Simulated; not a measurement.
Process, species as SMILES: [F][Sr][F] → [Sr]([F])[F] as doublet, charge +1 + e-

Wanted: adiabatic ionisation energy (0 K, with zero-point energies), in eV. Conventions: def2 sets with scalar-relativistic core potentials past Kr; dispersion terms only where a functional's name holds one; UHF or UKS for open shells; no spin-orbit coupling; STO-3G and 3-21G all-electron and non-relativistic. Ab initio and DFT rows: single points at B3LYP-D3(BJ) geometries, with unscaled harmonic terms from B3LYP/6-31G* (LANL2DZ past Ar) at its own minima. The spin state of an ion or metal species was assumed, not searched. In the relaxed ion the two fluorines have drawn together into an F₂⁻-like pair beside Sr, which the SMILES doesn't show, so the adiabatic value includes this rearrangement. The neutral molecule is bent in the single points but linear in the run that gives its zero-point energy, so the small zero-point difference is rough.

```
species                           coefficient  E at B3LYP/STO-3G, Eh  E at PBE/def2-TZVPD, Eh  zero-point energy, kcal/mol
--------------------------------  -----------  ------------------------------  --------------------------------  ---------------------------
[F][Sr][F]                                 -1                     -3297.26105                        -230.45488                         1.40
[F][Sr][F] as doublet, charge +1           +1                     -3297.15030                        -230.08719                         1.62
```

 1 Eh = 27.2114 eV and 1 eV = 23.0605 kcal/mol.

Task: Work the quantity out at each level.

Result: 
- B3LYP/STO-3G: the sum of coefficient times E is 0.11075 Eh, or 3.014 eV; the thermal terms add 0.010. Result: 3.02 eV.
- PBE/def2-TZVPD: the sum of coefficient times E is 0.36769 Eh, or 10.005 eV; the thermal terms add 0.010. Result: 10.01 eV.
